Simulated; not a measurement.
Ionisation ladder of lanthanum, from La to La21+. Each ion is in the ground configuration listed by NIST, and IE = E(next ion) - E(this ion). Calculated with a radial shooting solver on a logarithmic mesh with Libxc functionals: scalar-relativistic Kohn-Sham, r2SCAN, spin-polarised, spherical densities, finite nucleus; open shells are filled with parallel spins first (spin-orbit coupling, left out, can overturn this in heavy ions); meta-GGA in the generalised Kohn-Sham scheme; Fermi nuclear charge, rms radius 4.855 fm.

species      configuration  E (hartree)  IE, Delta-SCF (eV)  -e(HOMO) (eV)     HOMO  <r> HOMO (bohr)  IE, NIST (eV)       kind  error (eV)
La            [Xe] 5d1 6s2   -8493.9601               5.277          3.333    5d up             2.97          5.577       exp.      -0.300
La+               [Xe] 5d2   -8493.7662              11.030          7.497    5d up             2.85         11.185       exp.      -0.155
La2+              [Xe] 5d1   -8493.3608              18.672         14.738    5d up             2.56         19.177       exp.      -0.505
La3+                  [Xe]   -8492.6746              51.013         45.263       5p             1.76           50.0  semi-emp.      +1.063
La4+     [Kr] 4d10 5s2 5p5   -8490.7999              62.678         56.837  5p down             1.71             62  semi-emp.      +1.078
La5+     [Kr] 4d10 5s2 5p4   -8488.4966              74.338         68.564  5p down             1.67             74     theory      +0.338
La6+     [Kr] 4d10 5s2 5p3   -8485.7647              91.706         85.180    5p up             1.62             88     theory      +3.706
La7+     [Kr] 4d10 5s2 5p2   -8482.3946              104.85         98.305    5p up             1.58            105     theory        -0.2
La8+     [Kr] 4d10 5s2 5p1   -8478.5416              117.83         111.43    5p up             1.55            119     theory        -1.2
La9+         [Kr] 4d10 5s2   -8474.2113              151.99         145.48       5s             1.40            151  semi-emp.        +0.6
La10+        [Kr] 4d10 5s1   -8468.6258              168.90         162.26    5s up             1.37          168.8  semi-emp.        +0.1
La11+            [Kr] 4d10   -8462.4188              278.30         264.52       4d            0.744            275     theory        +3.3
La12+             [Kr] 4d9   -8452.1916              306.40         292.35  4d down            0.733            303     theory        +3.4
La13+             [Kr] 4d8   -8440.9316              335.04         320.74  4d down            0.722            332     theory        +3.0
La14+             [Kr] 4d7   -8428.6193              364.13         349.63  4d down            0.711            364     theory        +0.1
La15+             [Kr] 4d6   -8415.2378              393.60         378.93  4d down            0.700            393     theory        +0.6
La16+             [Kr] 4d5   -8400.7735              435.31         419.75    4d up            0.688            431     theory        +4.3
La17+             [Kr] 4d4   -8384.7760              467.05         451.25    4d up            0.679            464     theory        +3.0
La18+             [Kr] 4d3   -8367.6122              499.24         483.23    4d up            0.670            498     theory        +1.2
La19+             [Kr] 4d2   -8349.2655              531.82         515.63    4d up            0.661            533     theory        -1.2
La20+             [Kr] 4d1   -8329.7213              564.75         548.40    4d up            0.653            566     theory        -1.3
La21+                 [Kr]   -8308.9673              705.58         688.74       4p            0.626            696     theory        +9.6

Reference values: NIST Atomic Spectra Database (exp. = measured, semi-emp. = semi-empirical, theory = theoretical value adopted there). Errors are taken from the NIST values before rounding. The ionisation energy per charge of the ion left behind rises most, in proportion, at La3+ ([Xe]), from 6.224 to 12.753 eV. Against the entries that are not theoretical the mean signed error is -0.7 % and the largest -5.4 %. Open shells are spherical and high-spin; term and fine-structure splittings are not resolved. Spin-orbit splitting is averaged out at the scalar-relativistic level.

Run times: 23 timed runs behind this needed 0.15 to 0.27 s of wall time each (median 0.18 s), on one thread (processor not recorded).
